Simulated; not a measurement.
Results of a calculation; reference values are marked as such.
Neutral sulfur, configuration [Ne] 3s2 3p4. Code: a radial shooting solver on a logarithmic mesh with Libxc functionals. Model: scalar-relativistic Kohn-Sham, TASK exchange with Perdew-Wang LDA correlation, spin-unpolarised, spherical densities, finite nucleus; meta-GGA in the generalised Kohn-Sham scheme; Fermi nuclear charge, rms radius 3.2611 fm.

Local quantities along the radius. ELF = 1/(1 + alpha^2) is the electron localisation function; alpha = (tau - tau_W)/tau_unif compares the Pauli kinetic energy density with that of the uniform gas; -r V(r) is the screened charge that the Kohn-Sham potential presents (atomic units); r v_xc is r times the local exchange-correlation potential (hartree bohr, multiplicative part alone); 4 pi r^2 rho is in e/bohr. tau is taken from the large components.

r (bohr)	ELF	alpha	-r V(r)	r v_xc	4 pi r^2 rho
0.005822	1.000	0.01124	15.87	-0.2109	0.9775
0.006565	1.000	0.01157	15.83	-0.2210	1.212
0.007402	1.000	0.01196	15.79	-0.2323	1.497
0.008412	1.000	0.01247	15.75	-0.2456	1.869
0.009485	1.000	0.01303	15.70	-0.2594	2.292
0.01069	1.000	0.01371	15.64	-0.2745	2.799
0.01206	1.000	0.01453	15.58	-0.2908	3.401
0.0137	1.000	0.01560	15.51	-0.3097	4.161
0.01545	1.000	0.01682	15.43	-0.3287	4.994
0.01742	1.000	0.01833	15.34	-0.3487	5.953
0.0198	1.000	0.02034	15.23	-0.3710	7.116
0.02233	0.999	0.02272	15.11	-0.3922	8.334
0.02517	0.999	0.02576	14.98	-0.4132	9.662
0.02861	0.999	0.02999	14.82	-0.4343	11.17
0.03226	0.999	0.03525	14.65	-0.4518	12.63
0.03637	0.998	0.04231	14.46	-0.4656	14.08
0.04134	0.997	0.05275	14.24	-0.4748	15.53
0.04661	0.996	0.06663	14.00	-0.4777	16.71
0.05255	0.993	0.08661	13.74	-0.4782	17.63
0.05972	0.986	0.1185	13.45	-0.4877	18.23
0.06734	0.974	0.1645	13.19	-0.5286	18.35
0.07592	0.948	0.2354	12.97	-0.6265	18.03
0.08629	0.888	0.3552	12.76	-0.7744	17.22
0.09729	0.780	0.5317	12.46	-0.8416	16.11
0.1097	0.612	0.7960	11.98	-0.7401	14.83
0.1247	0.416	1.184	11.37	-0.5641	13.51
0.1406	0.286	1.580	10.89	-0.5145	12.56
0.1585	0.230	1.832	10.49	-0.5812	12.10
0.1787	0.240	1.781	10.11	-0.6870	12.26
0.2031	0.323	1.448	9.654	-0.7880	13.11
0.229	0.462	1.079	9.184	-0.8654	14.38
0.2582	0.617	0.7887	8.668	-0.9167	15.82
0.2935	0.743	0.5878	8.089	-0.9525	17.12
0.3309	0.814	0.4773	7.549	-0.9870	17.72
0.3731	0.851	0.4180	7.029	-1.025	17.44
0.424	0.864	0.3968	6.507	-1.067	16.08
0.478	0.853	0.4159	6.066	-1.116	13.93
0.539	0.806	0.4907	5.692	-1.195	11.27
0.6126	0.675	0.6941	5.278	-1.225	8.335
0.6907	0.428	1.156	4.450	-0.7865	5.926
0.7788	0.174	2.176	3.539	-0.2527	4.155
0.8851	0.078	3.445	3.289	-0.4020	3.111
0.998	0.100	3.001	3.277	-0.7703	2.850
1.125	0.274	1.627	3.083	-0.9597	3.025
1.279	0.603	0.8118	2.734	-1.017	3.358
1.442	0.782	0.5284	2.377	-1.023	3.556
1.626	0.844	0.4297	2.092	-1.069	3.511
1.848	0.854	0.4131	1.845	-1.127	3.171
2.083	0.836	0.4432	1.667	-1.179	2.649
2.349	0.794	0.5100	1.541	-1.229	2.038
2.648	0.722	0.6210	1.433	-1.247	1.442
3.01	0.601	0.8143	1.201	-1.102	0.9051
3.394	0.443	1.121	0.6641	-0.6132	0.5296
3.827	0.265	1.665	-0.1245	0.1484	0.2795
4.349	0.115	2.775	-0.5061	0.5158	0.1258
4.904	0.042	4.769	-0.2286	0.2324	0.05358
5.529	0.014	8.506	0.05960	-0.05825	0.02065
6.284	0.004	16.66	0.1606	-0.1603	0.006603
7.085	0.001	33.89	0.1463	-0.1462	0.001979

On this mesh the ELF has minima near r = 0.16, 0.89 bohr, which separate the shells, and maxima near 0.42 (0.86), 1.8 (0.85).

Cost: the run behind this took 0.09 s of wall time on one thread (processor not recorded).
